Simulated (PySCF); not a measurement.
C2H7Al, charge +1, doublet (typed; the unrestricted solution is spin-contaminated), at a GFN2-xTB geometry (such geometries of metal compounds can be far from the true shape) (a state made from the parent by changing its charge; the spin is typed, not shown lowest). Base run: HF/def2-SVP in PySCF.

Here is a job for PySCF.
```python
from pyscf import gto, scf

mol = gto.Mole()
mol.atom = '''
    Al    0.212454   -0.058624   -0.178344
    C    -0.477015   -1.822075    0.479365
    H     0.142714   -2.580972   -0.028122
    H    -1.531354   -1.973303    0.214135
    H    -0.363442   -1.924192    1.566413
    C     0.054228    1.938774   -0.124172
    H     0.871299    2.309986   -0.766121
    H     0.178313    2.333339    0.892581
    H    -0.909010    2.279887   -0.525191
    H     1.386300   -0.382826   -1.166386
'''
mol.basis = 'def2-svp'
mol.charge = 1
mol.spin = 1
mol.verbose = 4
mol.build()

mf = scf.UHF(mol)
mf.kernel()
```

The base run was repeated with changes; each row names its change, and settings that it needs were set with it.

| change | ΔE vs base (eV) | <S^2> | SCF cycles |
|---|---|---|---|
| base | 0.00 | 0.887 | 17 |
| charge = 1; multiplicity = 4; reference = restricted open-shell | 4.34 | 3.750 | 16 |
| reference = restricted open-shell | 0.49 | 0.750 | 12 |
| charge = 1; multiplicity = 6; reference = restricted open-shell | 10.06 | 8.750 | 13 |
| charge = 3; multiplicity = 2 | 38.32 | 0.821 | 19 |
| charge = 2; multiplicity = 3 | 14.09 | 2.074 | 13 |
| charge = 1; multiplicity = 6 | 14.70 | 8.789 | 31 |
| charge = 3; multiplicity = 2; reference = restricted open-shell | 38.45 | 0.750 | 13 |
| charge = 2; multiplicity = 1 | 17.98 | 0.000 | 15 |
| charge = 2; multiplicity = 3; reference = restricted open-shell | 14.52 | 2.000 | 12 |
| charge = 1; multiplicity = 4 | 4.11 | 3.783 | 19 |
| charge = 0; multiplicity = 1 | -9.30 | 0.000 | 8 |

Open shells are given as the SCF converged; they aren't shown to be the lowest states, and a large step between rows can be another state.

All states are at the same geometry, so the differences are vertical. Another spin state of an ion may lie lower. Anions depend strongly on diffuse functions, and one that lies above the neutral species isn't bound at this level. A row whose <S^2> is well above S(S+1) is a mixture of spin states.
